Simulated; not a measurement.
Results of a calculation; reference values are marked as such.
All-electron atom: Db XV in [Rn] 5f5 (the NIST ground configuration).

Code: a radial shooting solver on a logarithmic mesh with Libxc functionals. Model: Dirac Kohn-Sham, LDA (Slater exchange, Perdew-Zunger correlation), spin-unpolarised, spherical densities, point nucleus; open shells fill j = l - 1/2 first.

Energy parts (eV):
part                       energy
total                 -1080573.61
kinetic                1464077.54
electron-nucleus      -2894759.23
Hartree                 366052.72
exchange-correlation    -15944.64

Orbitals (lengths in bohr, moments of r in powers of bohr; <r^-3> diverges for s and p1/2):
orbital  occ.  eigenvalue (eV)  <r^-3>   <1/r>  small-component weight
1s1/2       2        -161992.6       -   161.8                1.76e-01
2s1/2       2        -32159.53       -   42.27                4.27e-02
2p1/2       2        -31119.76       -   42.01                4.29e-02
2p3/2       4        -23535.89   57710   26.60                3.38e-02
3s1/2       2        -8671.203       -   15.00                1.49e-02
3p1/2       2        -8204.859       -   14.85                1.49e-02
3p3/2       4        -6397.554   15200   10.74                1.22e-02
3d3/2       4        -5710.834    2740   10.65                1.21e-02
3d5/2       6        -5379.278    1927   9.958                1.15e-02
4s1/2       2        -2593.039       -   6.413                5.70e-03
4p1/2       2        -2376.692       -   6.282                5.59e-03
4p3/2       4        -1873.778    4320   4.875                4.55e-03
4d3/2       4        -1547.192   753.7   4.709                4.33e-03
4d5/2       6        -1461.015   512.6   4.465                4.10e-03
4f5/2       6        -1031.384   136.4   4.244                3.76e-03
4f7/2       8        -1006.676   125.1   4.152                3.67e-03
5s1/2       2        -841.4273       -   2.964                2.10e-03
5p1/2       2        -749.0278       -   2.849                1.99e-03
5p3/2       4        -607.7120    1220   2.318                1.61e-03
5d3/2       4        -474.2474   192.6   2.131                1.40e-03
5d5/2       6        -452.5963   129.7   2.037                1.33e-03
6s1/2       2        -331.8301       -   1.427                7.26e-04
6p1/2       2        -296.3989       -   1.344                6.63e-04
5f5/2       5        -294.6349   26.64   1.723                9.90e-04
5f7/2       0        -289.9191   24.31   1.691                9.64e-04
6p3/2       4        -257.5042   341.8   1.142                5.44e-04
6d3/2       0        -208.3287   50.58   1.015                4.50e-04
6d5/2       0        -202.6146   34.63  0.9832                4.32e-04
7s1/2       0        -175.0079       -  0.8006                3.17e-04

The highest occupied level is 6p3/2 at -257.50 eV. The configuration is held as typed, so some empty levels lie below it. The density falls to 0.001 e/bohr^3 at r = 2.34 bohr. Summed over all electrons, <r^2> = 24.68 bohr^2, which gives a Langevin (diamagnetic) susceptibility term of -19.5 x 10^-6 cm^3/mol.

The calculation behind this took 0.23 s of wall time on one thread (processor not recorded).
